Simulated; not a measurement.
`NC(N)(O)[SiH3]` + `N=CO` → `O/C=N/[SiH3]` + `NC(N)O`  (ligand exchange at the Si–C bond)

Calculated with an electronic-structure code (gas phase, PBE0-D4/def2-TZVP geometries, no zero-point term in ΔE). CCSD(T)/CBS adds triple-zeta CCSD(T) − MP2 to the extrapolated MP2 energy (def2 sets, frozen cores). This one scheme is used for every species. DFT in def2-TZVPP. Each species was taken in one conformer, which may not be the lowest.

`NC(N)(O)[SiH3]`:

```xyz
13

N     0.223    1.195   -0.989
C    -0.312    0.284   -0.024
N    -1.486   -0.302   -0.624
O    -0.823    0.893    1.165
Si    1.019   -1.024    0.441
H    -0.485    1.879   -1.238
H     1.052    1.670   -0.656
H    -1.247   -0.784   -1.481
H    -1.944   -0.940    0.014
H    -0.082    1.248    1.665
H     2.206   -0.378    1.078
H     1.463   -1.769   -0.766
H     0.414   -1.972    1.414
```

`N=CO`:

Cartesian coordinates in Å:
```
N -0.162 -0.693 0.754
C 0.266 0.095 -0.129
O -0.553 0.860 -0.855
H 0.598 -1.192 1.203
H 1.305 0.264 -0.419
H -1.453 0.667 -0.554
```

`O/C=N/[SiH3]`:

```xyz
9

O    -2.022   -0.392    1.316
C    -0.976    0.138    0.676
N    -0.145   -0.544    0.030
Si    1.220    0.099   -0.812
H    -1.981   -1.349    1.169
H    -0.973    1.226    0.810
H     1.307    1.585   -0.685
H     2.457   -0.506   -0.257
H     1.113   -0.258   -2.249
```

`NC(N)O`:

```xyz
10

N     0.923    0.399    0.807
C     0.020   -0.229   -0.106
N    -0.405    0.768   -1.041
O    -1.186   -0.724    0.458
H     1.299   -0.259    1.476
H     0.438    1.140    1.301
H     0.561   -1.081   -0.556
H    -1.053    0.380   -1.711
H     0.393    1.163   -1.519
H    -0.990   -1.558    0.892
```

| species | r2SCAN-D4 energy (Eh) |
| --- | --- |
| `NC(N)(O)[SiH3]` | -517.08405 |
| `N=CO` | -169.85973 |
| `O/C=N/[SiH3]` | -460.55420 |
| `NC(N)O` | -226.41884 |

Problem. Work out ΔE.

Solution. ΔE = (-460.55420) + (-226.41884) − (-517.08405) − (-169.85973) = -0.02926 Eh = -0.80 eV. CCSD(T)/CBS gives -0.81 eV.

Largest T1 diagnostic among the species: 0.014.

In def2-TZVPP, CCSD(T) changes the Hartree–Fock value by +0.27 eV (the triples alone add +0.04 eV) and MP2 changes it by +0.22 eV. From PBE to PBE0 (25 % exact exchange), in def2-TZVPP and without D4, ΔE moves by −0.07 eV.

Wall times of runs on species here (6 to 13 atoms): PBE0-D4/def2-TZVPP single point (4 runs), 0.85 to 3.5 s each on 2 to 4 threads; r2SCAN-D4/def2-TZVPP single point (4 runs), 1.8 to 6 s each on 2 to 4 threads; PBE0-D4/def2-TZVP relaxation (4 runs), 8 to 60 s each on 2 to 4 threads; CCSD(T)/def2-TZVPP single point (4 runs), 8 s to 3.9 min each on 2 to 4 threads; PBE0-D4/def2-TZVP vibrational analysis (3 runs), 23 s to 2.1 min each on 2 threads. They ran on various AMD EPYC and Arm Neoverse processors. The hosts were shared, and the program was a development build.
